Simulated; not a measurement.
Ar, 18 electrons, occupied as [Ne] 3s2 3p4 4s2 (not the ground configuration).

Method: Dirac Kohn-Sham, BLYP, spin-unpolarised, spherical densities, point nucleus; open shells fill j = l - 1/2 first; computed with a radial shooting solver on a logarithmic mesh with Libxc functionals.

Energy parts (Ry):
| part | energy |
|---|---|
| total | -1056.84024 |
| kinetic | 1063.40256 |
| electron-nucleus | -2505.93891 |
| Hartree | 446.61448 |
| exchange-correlation | -60.91837 |

Orbitals (lengths in bohr, moments of r in powers of bohr; <r^-3> diverges for s and p1/2; r(max) is where P^2 peaks):
[
 {"orbital": "1s1/2", "occ.": "2", "eigenvalue (Ry)": "-230.6442", "<r^4>": "0.0002521", "<1/r>": "17.70", "r(max)": "0.05606", "<r^-3>": "-"},
 {"orbital": "2s1/2", "occ.": "2", "eigenvalue (Ry)": "-22.97300", "<r^4>": "0.07420", "<1/r>": "3.559", "r(max)": "0.3385", "<r^-3>": "-"},
 {"orbital": "2p1/2", "occ.": "2", "eigenvalue (Ry)": "-18.17303", "<r^4>": "0.06457", "<1/r>": "3.478", "r(max)": "0.2791", "<r^-3>": "-"},
 {"orbital": "2p3/2", "occ.": "4", "eigenvalue (Ry)": "-18.00812", "<r^4>": "0.06601", "<1/r>": "3.448", "r(max)": "0.2810", "<r^-3>": "125.7"},
 {"orbital": "3s1/2", "occ.": "2", "eigenvalue (Ry)": "-2.68090", "<r^4>": "6.945", "<1/r>": "1.043", "r(max)": "1.148", "<r^-3>": "-"},
 {"orbital": "3p1/2", "occ.": "2", "eigenvalue (Ry)": "-1.59192", "<r^4>": "12.07", "<1/r>": "0.9196", "r(max)": "1.227", "<r^-3>": "-"},
 {"orbital": "3p3/2", "occ.": "2", "eigenvalue (Ry)": "-1.57575", "<r^4>": "12.31", "<1/r>": "0.9141", "r(max)": "1.232", "<r^-3>": "12.41"},
 {"orbital": "4s1/2", "occ.": "2", "eigenvalue (Ry)": "-0.24253", "<r^4>": "779.1", "<1/r>": "0.2990", "r(max)": "3.694", "<r^-3>": "-"},
 {"orbital": "3d3/2", "occ.": "0", "eigenvalue (Ry)": "-0.14497", "<r^4>": "260.3", "<1/r>": "0.5266", "r(max)": "1.602", "<r^-3>": "0.4774"},
 {"orbital": "3d5/2", "occ.": "0", "eigenvalue (Ry)": "-0.14439", "<r^4>": "262.2", "<1/r>": "0.5257", "r(max)": "1.604", "<r^-3>": "0.4742"},
 {"orbital": "4p1/2", "occ.": "0", "eigenvalue (Ry)": "-0.09124", "<r^4>": "2892", "<1/r>": "0.2202", "r(max)": "4.791", "<r^-3>": "-"},
 {"orbital": "4p3/2", "occ.": "0", "eigenvalue (Ry)": "-0.09028", "<r^4>": "2946", "<1/r>": "0.2192", "r(max)": "4.813", "<r^-3>": "0.7441"}
]

The highest occupied level is 4s1/2 at -3.300 eV. The density falls to 0.001 e/bohr^3 at r = 5.26 bohr.

Time and hardware: the calculation behind this took 0.09 s of wall time on one thread of Arm Neoverse V2. The host was shared with other jobs, which can slow a run.
